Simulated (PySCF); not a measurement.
Isomers of C10H11N, mass 145.089 u with the commonest isotopes. Level of theory: PBE0-D3(BJ)/def2-SVP geometry optimisation, gas phase in PySCF 2.14.0. One conformer each, none proved a minimum here; rigid rotors.

Question: Order these by rotational constant A, smallest first.
A. `C#CC1=CC=C(N(C)C)C=C1`
B. `[CH3:1][c:2]1[cH:3][cH:4][cH:5][c:6]([C@H:7]([CH3:8])[C:9]#[N:10])[cH:11]1` with C5–C6–C7–C8 -95°
C. `[CH2:1]=[C:2]([CH3:3])/[CH:4]=[CH:5]\[c:6]1[cH:7][cH:8][cH:9][cH:10][n:11]1` with C1–C2–C4–C5 -167°, C4–C5–C6–C7 47°
D. `[CH3:1]/[N:2]=[CH:3]/[C@:4]12[C@H:5]3[C@@H:6]4[C@@H:7]5[C@H:8]3[C@H:9]1[C@@H:10]5[C@H:11]24` with N2–C3–C4–C5 -1°
E. `[CH3:1][CH:2]([CH3:3])[c:4]1[cH:5][cH:6][c:7]([C:8]#[N:9])[cH:10][cH:11]1` with C1–C2–C4–C5 -63°

Answer: B (1779 MHz), C (2595 MHz), D (3159 MHz), E (3292 MHz), A (3486 MHz).

Question: Order these by rotational constant C, largest first.
A. `[CH3:1][CH:2]([CH3:3])[c:4]1[cH:5][cH:6][c:7]([C:8]#[N:9])[cH:10][cH:11]1` with C1–C2–C4–C5 -63° (4-isopropylbenzonitrile)
B. `[CH3:1]/[N:2]=[CH:3]/[C@:4]12[C@H:5]3[C@@H:6]4[C@@H:7]5[C@H:8]3[C@H:9]1[C@@H:10]5[C@H:11]24` with N2–C3–C4–C5 -1°
C. `[CH2:1]=[C:2]([CH3:3])/[CH:4]=[CH:5]\[c:6]1[cH:7][cH:8][cH:9][cH:10][n:11]1` with C1–C2–C4–C5 -167°, C4–C5–C6–C7 47°
D. `[CH3:1][c:2]1[cH:3][cH:4][cH:5][c:6]([C@H:7]([CH3:8])[C:9]#[N:10])[cH:11]1` with C5–C6–C7–C8 -95°
E. `CN(c1ccc(C#C)cc1)C`

Answer: B (775.6 MHz), D (620.7 MHz), C (591.9 MHz), A (521.8 MHz), E (499.6 MHz).

Question: Order these by radius of gyration √(Σ m r²/M), smallest first.
A. `[CH2:1]=[C:2]([CH3:3])/[CH:4]=[CH:5]\[c:6]1[cH:7][cH:8][cH:9][cH:10][n:11]1` with C1–C2–C4–C5 -167°, C4–C5–C6–C7 47°
B. `[CH3:1][c:2]1[cH:3][cH:4][cH:5][c:6]([C@H:7]([CH3:8])[C:9]#[N:10])[cH:11]1` with C5–C6–C7–C8 -95°
C. `[CH3:1]/[N:2]=[CH:3]/[C@:4]12[C@H:5]3[C@@H:6]4[C@@H:7]5[C@H:8]3[C@H:9]1[C@@H:10]5[C@H:11]24` with N2–C3–C4–C5 -1°
D. `C#Cc1ccc(N(C)C)cc1`

Answer: C (2.239 Å), B (2.460 Å), A (2.497 Å), D (2.645 Å).

```tsv
SMILES	point group	Ia (u·Å²)	Ib (u·Å²)	Ic (u·Å²)	κ	μa (D)	μb (D)	μc (D)
C#Cc1ccc(N(C)C)cc1	near C2v	144.97	873.06	1011.57	-0.95	3.62	0.00	0.04
C=C(C)/C=C\c1ccccn1	C1	194.72	760.68	853.78	-0.93	0.17	1.95	0.65
CC(C)c1ccc(C#N)cc1	Cs	153.54	924.30	968.55	-0.98	5.19	0.36	0.00
Cc1cccc([C@H](C)C#N)c1	C1	284.04	657.52	814.21	-0.74	2.25	2.55	1.58
C/N=C/[C@]12[C@H]3[C@@H]4C5[C@H]3[C@H]1[C@@H]5[C@@H]42	Cs	159.98	643.59	651.58	-0.99	0.14	1.16	0.01
```

Cost: 5 timed runs behind this (PBE0-D3(BJ)/def2-SVP geometry optimisation; inputs of 22 atoms) took 96 s to 3.5 min of wall time each (median 2.5 min), on 1 to 2 threads of various AMD EPYC, Arm Neoverse and Intel Xeon processors (where recorded). Some hosts were shared with other jobs, which can slow a run.
